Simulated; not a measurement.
Cost and result up the ladder for SiHMe2(NHiPr) (C5H15NSi) (22 atoms). Charge 0, multiplicity 1. Geometry: PBE-D4/def2-SVP.

```
atom    x (Å)    y (Å)    z (Å)
  C1  -0.9748   2.1612  -1.4859
  C2  -2.1867  -0.6651  -1.2936
  C3   1.4792  -0.6029   0.6121
  C4   0.8776  -1.8408   1.3011
  C5   1.7201   0.5340   1.6133
  N6   0.6893  -0.1429  -0.5370
 Si7  -0.9339   0.5320  -0.5278
  H8  -1.3038   0.7901   0.9108
  H9  -0.6703   2.0052  -2.5422
 H10  -0.2734   2.8943  -1.0391
 H11  -1.9910   2.6077  -1.4900
 H12  -2.2375  -1.6104  -0.7161
 H13  -1.9030  -0.9210  -2.3364
 H14  -3.2049  -0.2243  -1.3261
 H15   0.9532  -0.6236  -1.4008
 H16   2.4762  -0.8961   0.2109
 H17  -0.1090  -1.5953   1.7486
 H18   1.5326  -2.2223   2.1124
 H19   0.7227  -2.6607   0.5705
 H20   0.7667   0.8725   2.0687
 H21   2.3850   0.2044   2.4373
 H22   2.1858   1.4040   1.1093
```

The program on 4 threads of Intel Xeon 6975P-C on a shared host. Times are rough, and most runs start from the orbitals of an earlier one. ωB97X-V/def2-TZVP serves as the yardstick here, not as an exact answer. Differences are given only for rows in sets of like size (and for xTB, whose basis is part of the method), since another set adds its own error. Binding counts from free atoms at the same level (C triplet, N quartet, Si triplet, H doublet; other spins of the atoms weren't run), without zero-point energy or a counterpoise term.

Correlated methods freeze 11 core orbitals. Another isomer (singlet) lies 0.48 eV lower at PBE0-D4/def2-TZVP; other spin states weren't run for this one.

Correlated methods converge slowly with the basis.

| level | functions | binding energy per atom (eV) | difference from ωB97X-V/def2-TZVP (eV) |
| --- | --- | --- | --- |
| PBE0-D4/def2-SVP | 177 | 3.98 | – |
| r2SCAN-D4/def2-TZVP | 313 | 3.94 | -0.01 |
| ωB97X-V/def2-TZVP | 313 | 3.95 | 0.00 |
| HF/STO-3G | 54 | 3.70 | – |
| revPBE-D4/def2-TZVP | 313 | 3.92 | -0.03 |
| MP2/def2-TZVP | 313 | 3.83 | -0.13 |
| PBE-D4/def2-TZVP (with forces) | 313 | 4.00 | 0.04 |
| PBE-D4/def2-SVP | 177 | 4.02 | – |
| PBE0-D4/def2-TZVP | 313 | 3.95 | 0.00 |

Estimate how long each takes.

HF/STO-3G 0.2 s; PBE-D4/def2-SVP 1.2 s; PBE0-D4/def2-SVP 1.6 s; revPBE-D4/def2-TZVP 2.1 s; PBE-D4/def2-TZVP (with forces) 2.8 s; r2SCAN-D4/def2-TZVP 3.5 s; PBE0-D4/def2-TZVP 3.5 s; MP2/def2-TZVP 4 s; ωB97X-V/def2-TZVP 8 s. On shared hardware such times vary by a factor of up to 3.
